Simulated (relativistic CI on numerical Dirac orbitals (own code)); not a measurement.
## Energy levels of Bh IV

Method of calculation: Dirac-Coulomb-Breit CI, KLI orbitals optimised for each configuration, QED by a radiative potential, valence Slater integrals scaled by 0.85, P86 correlation energy added to each configuration (own radial code, finite nucleus).

Configurations in the expansion (outside the closed core [Rn] 5f14): 6d4, 6d3 7s, 6d3 7p, 6d2 7s 7p, 6d3 6f, 6d3 8s, 6d3 7d, 6d3 8p, 6d2 6f 7s, 6d3 8d, 6d3 7f, 6d3 5g, 6d2 7s2, 6d 7s2 7p, 6d 6f 7s2, 6d 7s2 8s, 6d 7s2 7d, 6d 7s2 8p, 6d2 7s 8s, 6d 7s 7p 8s, 6d 6f 7s 8s, 6d 7s 8s2, 6d 7s 7d 8s, 6d 7s 8s 8p, 6d2 7p2, 6d 7s 7p2, 6d 7p3, 6d 6f 7p2, 6d 7p2 8s, 6d 7p2 7d, 6d 7p2 8p. Double excitations out of closed p, d and f shells are left out; levels of such configurations are missing from the list, as are those of other unlisted configurations, and high levels can miss mixing partners.

The lowest level is 6d4 3P_0, with 51 % of that term; Hund's rules for 6d4 give 5D with J = 0, of which the calculation keeps J, while another term leads.

```
No.  Configuration  Term  J  E (cm⁻¹)   %  Next component (%)   jj configuration (%)
  1            6d4    3P  0       0.0  51               33 5D           6d3/2^4 (84)
  2            6d4    5D  1    7810.2  42               28 3P     6d3/2^3 6d5/2 (69)
  3     6d3(4F) 7s    5F  1    9786.5  64           16 6d4 5D        6d3/2^3 7s (53)
  4     6d3(4F) 7s    5F  2   11735.9  46               13 3D        6d3/2^3 7s (62)
  5            6d4    5D  2   14122.1  54        19 6d3 7s 5F     6d3/2^3 6d5/2 (47)
  6            6d4    5D  3   16863.7  49               21 3F     6d3/2^3 6d5/2 (53)
  7            6d4    3F  4   17145.7  34               27 5D     6d3/2^3 6d5/2 (76)
  8     6d3(4F) 7s    5F  3   19179.6  83                5 3D  6d3/2^2 6d5/2 7s (79)
  9            6d4    5D  0   19998.9  59        18 6d3 7s 3P   6d3/2^2 6d5/2^2 (68)
 10            6d4    5D  2   20364.3  24        20 6d3 7s 5F  6d3/2^2 6d5/2 7s (46)
 11            6d4    5D  1   21407.4  28        27 6d3 7s 3P  6d3/2^2 6d5/2 7s (46)
 12            6d4    3F  2   22596.6  31        12 6d3 7s 3P   6d3/2^2 6d5/2^2 (35)
 13     6d3(4F) 7s    5F  4   23907.7  72               17 3G  6d3/2^2 6d5/2 7s (58)
 14            6d4    3G  3   24930.4  30               29 5D   6d3/2^2 6d5/2^2 (55)
 15            6d4    3H  4   25598.1  49               31 5D   6d3/2^2 6d5/2^2 (74)
 16     6d3(4F) 7s    5F  5   26854.2  48               35 3G  6d3/2^2 6d5/2 7s (61)
 17        6d2 7s2    3F  2   27344.9  34        13 6d3 7s 5P           6d3/2^2 (41)
 18     6d3(4P) 7s    5P  1   28066.6  56           17 6d4 3P  6d3/2^2 6d5/2 7s (62)
 19     6d3(2H) 7s    3H  4   30417.7  21           20 6d4 3G  6d3/2^2 6d5/2 7s (47)
 20            6d4    3H  5   30435.3  71               19 3G   6d3/2^2 6d5/2^2 (88)
 21            6d4    3P  2   30437.4  30               24 3D   6d3/2^2 6d5/2^2 (43)
 22            6d4    3F  3   31600.4  22               19 3D   6d3/2^2 6d5/2^2 (33)
 23            6d4    3H  6   32850.8  64               31 1I   6d3/2^2 6d5/2^2 (88)
 24     6d3(4F) 7s    3F  2   34473.7  33           19 6d4 3P  6d3/2^2 6d5/2 7s (27)
 25     6d3(2P) 7s    3P  0   34718.1  46       23 6d2 7s2 3P  6d3/2 6d5/2^2 7s (27)
 26     6d3(4P) 7s    5P  3   35251.4  36               17 3G  6d3/2^2 6d5/2 7s (36)
 27     6d3(2G) 7s    1G  4   35706.1  24           21 6d4 3G   6d3/2^2 6d5/2^2 (33)
 28     6d3(4P) 7s    5P  3   35779.5  48           18 6d4 3F  6d3/2 6d5/2^2 7s (51)
 29     6d3(2D) 7s    3D  1   36656.2  27               17 1P  6d3/2 6d5/2^2 7s (30)
 30            6d4    1G  4   36817.9  19               18 5D     6d3/2 6d5/2^3 (35)
```

Energies count from the lowest computed level. Percentages are summed over parent terms; the parents shown are those of the largest component, closed shells are left out there. Filled j subshells are mostly left out of the jj labels.

The mean weight of the leading LS term, summed over parents, in these 30 levels is 43 %, and that of the leading jj configuration (from the same eigenvectors) 54 %, so jj coupling describes them better and the LS labels are nominal.

For a near-neutral ion this model can misplace configurations by up to about 10,000 cm⁻¹ (more where the count of f electrons changes) and terms by 10 to 25 % of their spread. Rates follow the energies as ν³ (E1, M1) or ν⁵ (E2), so they and the lifetimes can be off by large factors. The fine structure of a lone outer electron comes out too small, for d and f at times inverted, and misplaced configurations move strength between like terms.

LS names give the leading component of a level, which can be under half, so a name can repeat, a term be missing and a line seem to break the LS rules.

Time and hardware: the calculation behind this needed 9.7 s of wall time on one thread of Arm Neoverse N1. The host was shared with other jobs.
